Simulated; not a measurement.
A set of 12 reactions (substitution), with CCSD(T)/CBS values in kJ/mol:

| reaction | ΔE |
| --- | --- |
| `C[SiH2]C` + `CO[Si](N)(F)F` → `CN[Si](F)(F)OC` + `C[SiH3]` | 82.9 |
| `N#C[SiH3]` + `C[SiH](N)N` → `C[SiH](N)NC#N` + SiH₄ | 69.6 |
| `N#[C][SnH3]` + `CCO` → `CCOC#N` + `[SnH4]` | 101.8 |
| `CC(C)(C)Br` + `[SiH3][SiH2][TeH]` → `C[Te][SiH2][SiH3]` + `CC(C)Br` | 3.7 |
| `N=C(N)[SiH3]` + H₂Te → `N=C(N)[TeH]` + SiH₄ | 2.6 |
| `CBCBO` + HCl → `OBCCl` + `BC` | 77.8 |
| `N=C(N)[TeH]` + H₂S → `N=C(S)[TeH]` + NH₃ | 19.2 |
| `CC(C)(C)[O][Zn][F]` + `[OH][Sc]([Cl])[Cl]` → `C[O][Sc]([Cl])[Cl]` + `CC(C)[O][Zn][F]` | 61.8 |
| `CC(C)(C)Br` + `CBO` → `CBOC` + `CC(C)Br` | 64.8 |
| `[SiH3][CH2][AlH][Br]` + H–F → `F[CH2][AlH][Br]` + SiH₄ | 140.5 |
| `BCB(C)O` + H₂S → `BCS` + `CBO` | 77.6 |
| `BC(C)(C)Cl` + H–F → `BC(C)(F)Cl` + CH₄ | 41.9 |

Calculated with an electronic-structure code (gas phase, PBE0-D4/def2-TZVP geometries, no zero-point term in ΔE). CBS: MP2 limit from def2 TZ/QZ plus the TZ coupled-cluster correction, frozen cores. This one scheme is used for every species. Functionals use def2-TZVPP. B3LYP here is the variant with VWN-RPA as its local correlation; programs differ in this. def2 core potentials past Kr. For Br, Sc, Sn, Te outer-core shells are correlated without core-valence functions, which leaves a few kJ/mol of doubt a bond. Scalar relativity is left out up to krypton. One conformer a species, not always the lowest. Close contacts that the SMILES don't draw, and that count in the energies: Cl···B 2.09 Å in `BC(C)(C)Cl`; Cl···B 2.08 Å in `BC(C)(F)Cl`.

Problem. Give the mean, mean absolute and largest difference (level minus CCSD(T)/CBS, kJ/mol) for: PBE-D4, B3LYP-D4, ωB97X-V, ωB97M-V, r2SCAN, PBE0, MP2/def2-TZVPP, CCSD/def2-TZVPP, CCSD(T)/def2-TZVPP, HF/def2-QZVPP, MP2/def2-QZVPP, SCS-MP2/def2-QZVPP, MP2/CBS(def2), CCSD/CBS(def2). (Estimate.)

Solution. Computed: 
```tsv
level	mean	mean absolute	largest
PBE-D4	-10.0	11.1	-31.1
B3LYP-D4	-9.8	11.0	-22.3
ωB97X-V	-6.3	9.6	-19.1
ωB97M-V	-3.3	6.5	-17.1
r2SCAN	-7.1	9.9	-28.0
PBE0	-7.5	9.7	-24.3
MP2/def2-TZVPP	2.6	4.2	9.8
CCSD/def2-TZVPP	-0.8	4.2	-7.9
CCSD(T)/def2-TZVPP	-0.9	3.3	-5.0
HF/def2-QZVPP	-9.3	14.6	-31.9
MP2/def2-QZVPP	3.2	4.5	12.7
SCS-MP2/def2-QZVPP	-0.9	1.9	-3.9
MP2/CBS(def2)	3.6	5.5	14.8
CCSD/CBS(def2)	0.1	1.5	4.3
```

The largest T1 diagnostic in the set is 0.016, for `CC(C)[O][Zn][F]` (customary mark 0.02).

CCSD(T)/CBS is a level of theory with its own doubt, and the functionals carry their triple-zeta basis error, so these figures describe this set and don't rank the functionals.

Wall-clock times of runs on species here (2 to 16 atoms): PBE-D4/def2-TZVPP single point (40 runs), 0.2 to 9.5 s each on 2 to 4 threads, plus one NVIDIA H100 GPU for 4 of the runs; B97M-V/def2-TZVPP single point (33 runs), 0.45 to 16 s each on 2 to 4 threads, plus one NVIDIA H100 GPU for 2 of the runs; MP2/def2-QZVPP single point (27 runs), 3.2 to 41 s each on 2 to 4 threads, plus one NVIDIA H100 GPU for 2 of the runs; PBE0-D4/def2-TZVP vibrational analysis (33 runs), 1.2 s to 4.9 min each on 2 to 4 threads, plus one NVIDIA H100 GPU for 2 of the runs. They ran on various AMD EPYC, Arm Neoverse and Intel Xeon processors (where recorded). Some hosts and some GPUs were shared with other jobs. The program was a development build.
